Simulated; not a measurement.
**Molecular dynamics of NaZr₁₂**

Input file:

```yaml
accuracy: low
crystal:
  lattice:
    - [6.46, 0.0, 0.0]
    - [-4.845, 8.391786, 0.0]
    - [0.0, 0.0, 5.14539]
  atoms:
    - { symbol: Zr, position: [0.05225292, 0.04744295, -0.05379358] }
    - { symbol: Zr, position: [0.13416601, 0.21348985, 0.44381455] }
    - { symbol: Zr, position: [0.02726021, 0.33826764, -0.06607286] }
    - { symbol: Zr, position: [0.15342868, 0.55321737, 0.41414482] }
    - { symbol: Zr, position: [0.02260384, 0.64483696, -0.07345157] }
    - { symbol: Zr, position: [0.20642792, 0.90714476, 0.58402671] }
    - { symbol: Zr, position: [0.51292307, 0.00221972, 0.08620728] }
    - { symbol: Zr, position: [0.63927065, 0.2173181, 0.56627133] }
    - { symbol: Zr, position: [0.53248518, 0.34213384, 0.05664218] }
    - { symbol: Zr, position: [0.61424559, 0.50817368, 0.55443652] }
    - { symbol: Zr, position: [0.45992067, 0.64844706, -0.0837463] }
    - { symbol: Zr, position: [0.64399883, 0.91080243, 0.57387557] }
    - { symbol: Na, position: [0.83297843, 0.77759844, 0.25002905] }
basis:
  ecutwfc: 420.0
kpoints:
  mp_grid: { grid: [2, 2, 2] }
hamiltonian:
  xc: lda
scf:
  occupations: { method: fermi_dirac, width: 0.1 }
  lower_state_search: "off"
md:
  timestep: 2
  n_steps: 300
  ensemble: nve
  temperature: 2400.0
  initial_velocities: maxwell_boltzmann
  seed: 145314
```

Launched with:

```bash
$ dft run input.yaml --threads 2 --pin off --max-ram 5120MiB --backend cpu --events-out ev --progress --plain --runs-dir out
```

It starts from a partly relaxed structure (largest force component 0.08 eV/Å).

Output, in part (step lines):

```
md step     0: t =     0.00 fs  T =  2400.0 K  F+E_penalty+E_count = -50392.71049942 eV  E_kin = 3.722688 eV  conserved = -50388.98781145 eV  (10 SCF iters)
md step     1: t =     2.00 fs  T =  2392.5 K  F+E_penalty+E_count = -50392.69880198 eV  E_kin = 3.711039 eV  conserved = -50388.98776331 eV  (8 SCF iters)
md step     2: t =     4.00 fs  T =  2371.4 K  F+E_penalty+E_count = -50392.66602216 eV  E_kin = 3.678327 eV  conserved = -50388.98769469 eV  (8 SCF iters)
md step     3: t =     6.00 fs  T =  2337.3 K  F+E_penalty+E_count = -50392.61311357 eV  E_kin = 3.625500 eV  conserved = -50388.98761310 eV  (8 SCF iters)
md step     4: t =     8.00 fs  T =  2291.1 K  F+E_penalty+E_count = -50392.54126564 eV  E_kin = 3.553741 eV  conserved = -50388.98752455 eV  (8 SCF iters)
md step     5: t =    10.00 fs  T =  2233.5 K  F+E_penalty+E_count = -50392.45182772 eV  E_kin = 3.464396 eV  conserved = -50388.98743164 eV  (4 SCF iters)
md step     6: t =    12.00 fs  T =  2165.5 K  F+E_penalty+E_count = -50392.34627369 eV  E_kin = 3.358940 eV  conserved = -50388.98733323 eV  (4 SCF iters)
md step     7: t =    14.00 fs  T =  2088.2 K  F+E_penalty+E_count = -50392.22620673 eV  E_kin = 3.238980 eV  conserved = -50388.98722639 eV  (4 SCF iters)
[... lines left out ...]
md step   298: t =   596.00 fs  T =  1202.4 K  F+E_penalty+E_count = -50390.85146287 eV  E_kin = 1.865020 eV  conserved = -50388.98644266 eV  (3 SCF iters)
md step   299: t =   598.00 fs  T =  1219.2 K  F+E_penalty+E_count = -50390.87766685 eV  E_kin = 1.891199 eV  conserved = -50388.98646746 eV  (3 SCF iters)
md step   300: t =   600.00 fs  T =  1237.3 K  F+E_penalty+E_count = -50390.90564769 eV  E_kin = 1.919145 eV  conserved = -50388.98650278 eV  (7 SCF iters)
```

The steps, from the saved trajectory:

| time (fs) | T (K) | potential energy less start (eV) | conserved less start (meV/atom) |
| --- | --- | --- | --- |
| 0 | 2400 | 0.000 | 0.00 |
| 20 | 1812 | 0.913 | 0.08 |
| 40 | 872 | 2.372 | 0.18 |
| 60 | 732 | 2.590 | 0.14 |
| 80 | 1062 | 2.076 | 0.08 |
| 100 | 1102 | 2.014 | 0.11 |
| 120 | 1090 | 2.034 | 0.13 |
| 140 | 1218 | 1.835 | 0.09 |
| 160 | 1149 | 1.942 | 0.10 |
| 180 | 1064 | 2.074 | 0.13 |
| 200 | 1240 | 1.801 | 0.10 |
| 220 | 1420 | 1.521 | 0.09 |
| 240 | 1454 | 1.469 | 0.08 |
| 260 | 1285 | 1.731 | 0.10 |
| 280 | 1116 | 1.994 | 0.12 |
| 300 | 1222 | 1.828 | 0.11 |
| 320 | 1470 | 1.444 | 0.10 |
| 340 | 1648 | 1.167 | 0.09 |
| 360 | 1602 | 1.239 | 0.07 |
| 380 | 1204 | 1.857 | 0.13 |
| 400 | 1042 | 2.108 | 0.14 |
| 420 | 1300 | 1.708 | 0.09 |
| 440 | 1437 | 1.495 | 0.06 |
| 460 | 1142 | 1.952 | 0.13 |
| 480 | 1055 | 2.088 | 0.12 |
| 500 | 1207 | 1.853 | 0.11 |
| 520 | 1368 | 1.602 | 0.09 |
| 540 | 1343 | 1.640 | 0.09 |
| 560 | 1173 | 1.905 | 0.11 |
| 580 | 1124 | 1.981 | 0.10 |
| 600 | 1237 | 1.805 | 0.10 |

All steps were run. The conserved energy stayed within 0.19 meV per atom of its start (net change 0.1 meV per atom), so the integration is sound. Over the second half the temperature averaged 0.54 of the 2400 K drawn at the start: a run that starts near a minimum puts about half its kinetic energy into the potential. A run of 0.6 ps of so small a system gives no equilibrium averages. Limits of this set-up: coarse k mesh, a small cell, in which the defect meets its images, low accuracy level.

Mean squared displacements from the first frame to the last, about the centre of mass: Zr 0.41 Å², Na 1.18 Å².

Last frame:

```xyz
13
Lattice="6.4600 0.0000 0.0000 -4.8450 8.3918 0.0000 0.0000 0.0000 5.1454" Properties=species:S:1:pos:R:3
Zr -0.006 0.437 0.457
Zr 0.222 2.449 2.723
Zr -2.162 2.726 -0.023
Zr -1.622 4.442 1.847
Zr -3.243 5.735 -0.135
Zr -2.982 7.307 2.417
Zr 3.502 -0.124 0.234
Zr 3.202 1.750 2.738
Zr 1.097 2.857 0.278
Zr 2.170 4.151 2.910
Zr -0.385 5.233 -1.098
Zr 0.441 7.923 3.124
Na 0.656 6.016 1.195
```

Time of the run: 10 min on 2 threads of Intel(R) Xeon(R) 6975P-C (Granite Rapids), with other jobs on the host, peak memory 0.86 GiB.
